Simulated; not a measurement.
Mt22+, configuration [Xe] 4f14 5d10 5f(5/2: 6, 7/2: 2) 6s1 (not the ground configuration). Method: Dirac Kohn-Sham, BLYP, spin-unpolarised, spherical densities, finite nucleus; Fermi nuclear charge, rms radius 6.02 fm (estimated from 0.836 A^(1/3) + 0.57 fm); computed with a radial shooting solver on a logarithmic mesh with Libxc functionals.

X-ray form factor f0, the Fourier transform of the density (f0(0) = 87):

| sin(theta)/lambda (1/angstrom) | f0 (electrons) |
|---|---|
| 0.05 | 86.737 |
| 0.1 | 85.958 |
| 0.15 | 84.691 |
| 0.2 | 82.979 |
| 0.25 | 80.880 |
| 0.3 | 78.460 |
| 0.4 | 72.948 |
| 0.5 | 67.018 |
| 0.6 | 61.163 |
| 0.8 | 50.916 |
| 1 | 43.249 |
| 1.25 | 36.548 |
| 1.5 | 31.598 |
| 2 | 23.835 |

The run behind this needed 0.2 s of wall time on one thread (processor not recorded).
